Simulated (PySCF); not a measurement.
C₃H₁₀Ge₂.
SMILES: `[CH2]([GeH2][GeH3])C=C`

Torsions of this conformer, `[CH2:1]=[CH:2][CH2:3][GeH2:4][GeH3:5]`: C1–C2–C3–Ge4 -102°, C2–C3–Ge4–Ge5 -49°.

The closed-shell ground state was solved at several levels (PySCF, density fitting, gas phase). One conformer (not necessarily the lowest) at the PBE0-D3(BJ)/def2-SVP geometry, without solvent, vibrations or thermal averaging. Relativistic effects, spin–orbit coupling among them, are left out although an element past zinc is present.

```tsv
level	basis functions	total energy (Eh)	HOMO (eV)	LUMO (eV)	gap (eV)	dipole (D)
PBE0/pcSseg-1	183	-4273.1874	-7.14	0.05	7.19	0.51
B97-2/pcSseg-1	183	-4274.9098	-6.89	0.00	6.89	0.53
B3LYP/pcJ-1 (pcSseg-1 on Ge)	263	-4274.0039	-6.90	-0.16	6.74	0.55
```

Problem. What might wB97X-D/def2-SVPD (216 basis functions) give for the same quantities?

Solution. Total energy -4273.8042 Eh, HOMO -8.92 eV, LUMO 1.63 eV, gap 10.55 eV, dipole 0.55 D.

Problem. Over all these levels, which gives the widest orbital gap and which the narrowest?

Solution. wB97X-D/def2-SVPD (range-separated hybrid) has the widest, 10.55 eV, and B3LYP/pcJ-1 (pcSseg-1 on Ge) (global hybrid, 20 % exact exchange) the narrowest, 6.74 eV. Functional and basis both differ between the two, so the spread mixes both effects.

Problem. How far do the dipole and the HOMO energy spread over the levels?

Solution. The dipole runs from 0.51 to 0.55 D (mean 0.54 D) and the HOMO from -8.92 to -6.89 eV.

The pairwise dispersion term of wB97X-D wasn't added to the energies; at a given geometry it leaves orbitals and properties as they are.

Run times: 4 timed runs behind this (inputs of 15 atoms) took 23 s to 2.3 min of wall time each, on one thread (processor not recorded). For example: B97-2/pcSseg-1 NMR shielding, 23 s; PBE0/pcSseg-1 NMR shielding, 25 s; TDDFT wB97X-D/def2-SVPD, 2.3 min. This isn't a like-for-like benchmark.
